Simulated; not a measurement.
Reactions of C$_{2}$H$_{7}$AlFN, SMILES `C[N](C)[AlH][F]`.

Calculated with an electronic-structure code (gas phase, PBE0-D4/def2-TZVP geometries, no zero-point term in ΔE). CCSD(T)/CBS adds triple-zeta CCSD(T) − MP2 to the extrapolated MP2 energy (def2 sets, frozen cores). This one scheme is used for every species. Triplets are unrestricted, without spin–orbit coupling. For As, Ge outer-core shells are correlated without core-valence functions, which leaves a few kJ/mol of doubt a bond. Scalar relativity is left out up to krypton. One conformer a species, not always the lowest.

Problem. Order these by ΔE at CCSD(T)/CBS, lowest first. (An estimate is asked.)
A. `C[N](C)[AlH][F]` + `C[CH2][GeH3]` → `[F][AlH][GeH3]` + `CCN(C)C`
B. `C[N](C)[AlH][F]` + `[NH2][GeH2][Cl]` → `C[NH][GeH2][Cl]` + `C[NH][AlH][F]`
C. `C[N](C)[AlH][F]` + H₂S → `[F][AlH][SH]` + `CNC`
D. `C[N](C)[AlH][F]` + `C[SiH2]B(F)S` → `C[SiH2][AlH][F]` + `CN(C)B(F)S`
E. `C[N](C)[AlH][F]` + `O[SiH3]` → `[F][AlH][O][SiH3]` + `CNC`
F. `C[N](C)[AlH][F]` + `C[AsH]C` → `C[As](C)C` + `C[NH][AlH][F]`
G. `C[N](C)[AlH][F]` + `N[SiH](F)P` → `[F][AlH][PH2]` + `CN(C)[SiH](N)F`
H. `C[N](C)[AlH][F]` → `[CH2]` (triplet) + `C[NH][AlH][F]`

Solution. E (-0.73 eV), F (-0.54 eV), D (-0.45 eV), C (-0.22 eV), G (-0.08 eV), B (+0.10 eV), A (+1.06 eV), H (+4.22 eV).

Largest T1 diagnostic: 0.014, for `[F][AlH][PH2]`.

Wall-clock times of runs on species here: PBE0-D4/def2-TZVP vibrational analysis (19 runs), 1.9 s to 3.6 min each. They ran on 2 to 4 threads of various AMD EPYC, Arm Neoverse and Intel Xeon processors (where recorded), plus one NVIDIA H100 GPU for one of the runs. Some shared hosts and GPUs; development build.
